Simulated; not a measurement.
Input: A basis named .json is the Basis Set Exchange file of that set.

Input:
```yaml
crystal:
  periodic: [false, false, false]
  atoms:
    - {symbol: K, position_ang: [-0.00000000, -0.00000000, -0.89756538]}
    - {symbol: O, position_ang: [0.00000000, 0.00000000, 1.78623276]}
    - {symbol: H, position_ang: [0.00000000, 0.00000000, 2.76388022]}
basis:
  gaussian:
    orbitals: def2-QZVPP.json
hamiltonian:
  xc: {name: PBE0}
total_charge: 1
magnetization: {spin_polarized: true, initial_magnetization: 1}
```

What final total energy does it print?

-675.30224 Eh (PBE0/def2-QZVPP). The basis has 157 functions.
